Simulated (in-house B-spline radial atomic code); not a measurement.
## Ionising the radon ion Rn¹⁰⁺ with different functionals

Computed with an all-electron radial atomic-structure program (B-spline basis): four-component Dirac-Coulomb Hamiltonian, Fermi nucleus of rms radius 5.6915 fm, spin-restricted, spherical fractional occupations for the functionals, and exact exchange of hybrids averaged over the configuration. The ionisation energy is the difference of two self-consistent energies, [Xe] 4f14 5d8 → [Xe] 4f14 5d7, without Breit or QED terms; ε is the level of the shell that loses the electron (mean over j). The electron is taken from both j subshells in proportion to 2j + 1, so the result is a j average, not the step between ground levels.

| method | rung | ΔSCF (eV) | -ε(5d) (eV) |
| --- | --- | --- | --- |
| PBE0 | global hybrid | 199.48 | 191.58 |
| BHandHLYP | global hybrid | ? | ? |
| HSE06 | range-separated hybrid | 199.42 | 191.09 |
| CAM-B3LYP | range-separated hybrid | ? | ? |

**Question.** What does CAM-B3LYP give?

**Answer.** ΔSCF 199.32 eV, and -ε(5d) = 192.85 eV.

**Question.** What does BHandHLYP give?

**Answer.** ΔSCF 199.32 eV, and -ε(5d) = 194.37 eV.

**Question.** Among the functionals, which spreads more, the ΔSCF values or the orbital energies?

**Answer.** The orbital energies: ΔSCF values span about 0.17 eV and the orbital energies 3.28 eV; here energy differences depend much less on the functional than eigenvalues do.

**Question.** How do they compare with the NIST value?

**Answer.** NIST lists 195 eV ± 2.4 (tabulated theory, ground level to ground level). Errors run from +4.32 to +4.48 eV; all lie within about twice that uncertainty, so the table can't rank the methods.

Timing: 4 timed runs behind this took 1.7 to 4.1 s of wall time each, on one thread (processor not recorded).
